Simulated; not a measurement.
Isolated molecules relaxed with PBE0-D4/def2-TZVP; ΔE leaves out vibrations. CCSD(T)/CBS adds triple-zeta CCSD(T) − MP2 to the extrapolated MP2 energy (def2 sets, frozen cores). Functionals use def2-TZVPP. B3LYP here is the variant with VWN-RPA as its local correlation; programs differ in this. One conformer a species, not always the lowest.

Reaction (ligand exchange at a B–N bond): `BNCS` + `[SiH3][SiH2]N[SiH2]Cl` → `BN([SiH2][SiH3])[SiH2]Cl` + `NCS`

Problem. Is it downhill or uphill in electronic energy at CCSD(T)/CBS, and by how much? (Estimate.)

Solution. Computed: Uphill: ΔE = +8.3 kcal/mol.

Problem. What do these levels give: PBE-D4, r2SCAN-D4, PBE0-D4, B3LYP-D4, ωB97X-V, PBE0, HF/def2-TZVPP, MP2/def2-TZVPP, SCS-MP2/def2-TZVPP, HF/def2-QZVPP, HF/CBS(def2), MP2/CBS(def2)? (An estimate is asked.)

Solution. Computed: PBE-D4 9.8, r2SCAN-D4 9.7, PBE0-D4 9.3, B3LYP-D4 9.4, ωB97X-V 8.9, PBE0 10.0, HF/def2-TZVPP 8.7, MP2/def2-TZVPP 8.3, SCS-MP2/def2-TZVPP 8.3, HF/def2-QZVPP 8.6, HF/CBS(def2) 8.5, MP2/CBS(def2) 8.2 kcal/mol.

Largest T1 diagnostic among the species: 0.013.

The D4 term adds −1.2 kcal/mol with B3LYP and −0.7 kcal/mol with PBE0; it sums over pairs of atoms, weighted by their polarisabilities, and B3LYP, whose exchange is more repulsive, gets the larger term.

Wall times of runs on species here: PBE0-D4/def2-TZVP vibrational analysis (3 runs), 53 s to 6.3 min each. They ran on 2 to 4 threads of Arm Neoverse V2 or Intel Xeon Platinum 8375C (where recorded). Some shared hosts; development build.
